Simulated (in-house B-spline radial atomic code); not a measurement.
## The hassium ion Hs⁴⁺: [Rn] 5f14 6d4

Level of theory: Dirac-Kohn-Sham LDA VWN5, spherical fractional occupations, Fermi nucleus of rms radius 5.96664 fm; calculated with a radial B-spline atomic code at the basis-set limit.

Effective charges: Z_r = [3n² - l(l+1)]/(2<r>) from the radius, Z_e = n√(-2ε) from the energy, and Slater's rules. Values are occupation-weighted means over j. An effective charge above Z reflects the relativistic contraction of the inner shells.

```json
{"shell": "1s", "electrons": "2", "ε (eV)": "-173390", "<r> (bohr)": "0.01053", "Z_r": "142.47", "Z_e": "112.89", "Slater": "107.70"}
{"shell": "2s", "electrons": "2", "ε (eV)": "-34643", "<r> (bohr)": "0.04322", "Z_r": "138.84", "Z_e": "100.92", "Slater": "103.85"}
{"shell": "2p", "electrons": "6", "ε (eV)": "-27822", "<r> (bohr)": "0.04233", "Z_r": "118.12", "Z_e": "90.44", "Slater": "103.85"}
{"shell": "3s", "electrons": "2", "ε (eV)": "-9210.1", "<r> (bohr)": "0.1139", "Z_r": "118.48", "Z_e": "78.05", "Slater": "96.75"}
{"shell": "3p", "electrons": "6", "ε (eV)": "-7344.6", "<r> (bohr)": "0.1207", "Z_r": "103.55", "Z_e": "69.70", "Slater": "96.75"}
{"shell": "3d", "electrons": "10", "ε (eV)": "-5693.8", "<r> (bohr)": "0.1133", "Z_r": "92.70", "Z_e": "61.37", "Slater": "86.85"}
{"shell": "4s", "electrons": "2", "ε (eV)": "-2599.2", "<r> (bohr)": "0.2448", "Z_r": "98.04", "Z_e": "55.29", "Slater": "80.25"}
{"shell": "4p", "electrons": "6", "ε (eV)": "-1983.3", "<r> (bohr)": "0.2685", "Z_r": "85.67", "Z_e": "48.29", "Slater": "80.25"}
{"shell": "4d", "electrons": "10", "ε (eV)": "-1380.3", "<r> (bohr)": "0.2811", "Z_r": "74.70", "Z_e": "40.29", "Slater": "68.85"}
{"shell": "4f", "electrons": "14", "ε (eV)": "-869.3", "<r> (bohr)": "0.2686", "Z_r": "67.02", "Z_e": "31.97", "Slater": "57.45"}
{"shell": "5s", "electrons": "2", "ε (eV)": "-676.6", "<r> (bohr)": "0.4879", "Z_r": "76.86", "Z_e": "35.26", "Slater": "50.35"}
{"shell": "5p", "electrons": "6", "ε (eV)": "-470.01", "<r> (bohr)": "0.5541", "Z_r": "65.87", "Z_e": "29.39", "Slater": "50.35"}
{"shell": "5d", "electrons": "10", "ε (eV)": "-259.84", "<r> (bohr)": "0.6383", "Z_r": "54.05", "Z_e": "21.85", "Slater": "36.85"}
{"shell": "6s", "electrons": "2", "ε (eV)": "-146.97", "<r> (bohr)": "1.025", "Z_r": "52.67", "Z_e": "19.72", "Slater": "18.35"}
{"shell": "6p", "electrons": "6", "ε (eV)": "-93.518", "<r> (bohr)": "1.26", "Z_r": "42.06", "Z_e": "15.73", "Slater": "18.35"}
{"shell": "5f", "electrons": "14", "ε (eV)": "-85.388", "<r> (bohr)": "0.8023", "Z_r": "39.26", "Z_e": "12.53", "Slater": "25.45"}
{"shell": "6d", "electrons": "4", "ε (eV)": "-44.562", "<r> (bohr)": "1.763", "Z_r": "28.93", "Z_e": "10.86", "Slater": "6.95"}
```

The least bound orbital is 6d5/2 at -43.49 eV, and it is also the most diffuse (<r> = 1.798 bohr).

Spin-orbit splittings of the orbital energies (j = l + 1/2 above j = l - 1/2 when positive): 2p 8822 eV, 3p 2115 eV, 3d 378.2 eV, 4p 593.6 eV, 4d 99.57 eV, 4f 28.84 eV, 5p 165.5 eV, 5d 23.87 eV, 6p 31.31 eV, 5f 4.523 eV, 6d 2.674 eV.

For the 1s electron the small component carries 18.7 % of the norm, the zero-frequency Breit interaction raises the level by 914.5 eV, self-energy by 702 eV, and vacuum polarisation lowers it by 229.4 eV.

The calculation behind this took 3.1 s (wall time) on one thread (processor not recorded).
